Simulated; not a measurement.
Calculated with an electronic-structure code (gas phase, PBE0-D4/def2-TZVP geometries, no zero-point term in ΔE). CBS: MP2 limit from def2 TZ/QZ plus the TZ coupled-cluster correction, frozen cores. This one scheme is used for every species. Functionals use def2-TZVPP. B3LYP here is the variant with VWN-RPA as its local correlation; programs differ in this. One conformer a species, not always the lowest.

Consider the ligand exchange at the Si–O bond: `[SiH3][SiH2]O[SiH2]S` + CH₃OH → `CO[SiH2]S` + `O[SiH2][SiH3]`.

```
          level  ΔE (kcal/mol)
      r2SCAN-D4            5.4
       B3LYP-D4            6.4
        ωB97X-V            5.6
         B2PLYP            4.9
           PBE0            4.7
CCSD/def2-TZVPP            5.8
   HF/CBS(def2)            5.7
 CCSD/CBS(def2)            6.0
```

(1) What does CCSD(T)/CBS give? (An estimate is asked.)

Largest T1 diagnostic among the species: 0.012.

Answers

(1) Computed: +6.0 kcal/mol. The listed levels differ from it by -0.6, 0.4, -0.4, -1.1, -1.3, -0.2, -0.3, 0.0 kcal/mol.

The D4 term adds +2.1 kcal/mol with B3LYP and +1.3 kcal/mol with PBE0; it sums over pairs of atoms, weighted by their polarisabilities, and B3LYP, whose exchange is more repulsive, gets the larger term.

CCSD(T)/CBS has its own doubt, a few kJ/mol and more with outer-core shells, so smaller differences from it don't rank the levels.

Wall times of runs on species here (6 to 13 atoms): PBE0-D4/def2-TZVPP single point (4 runs), 1.2 to 6 s each on 2 to 4 threads; PBE0-D4/def2-TZVP vibrational analysis (3 runs), 29 to 80 s each on 2 threads, plus one NVIDIA H100 GPU for one of the runs. They ran on AMD EPYC 7R13 or Arm Neoverse V1 (where recorded). Some hosts and some GPUs were shared, so the times are rough. The program was a development build.
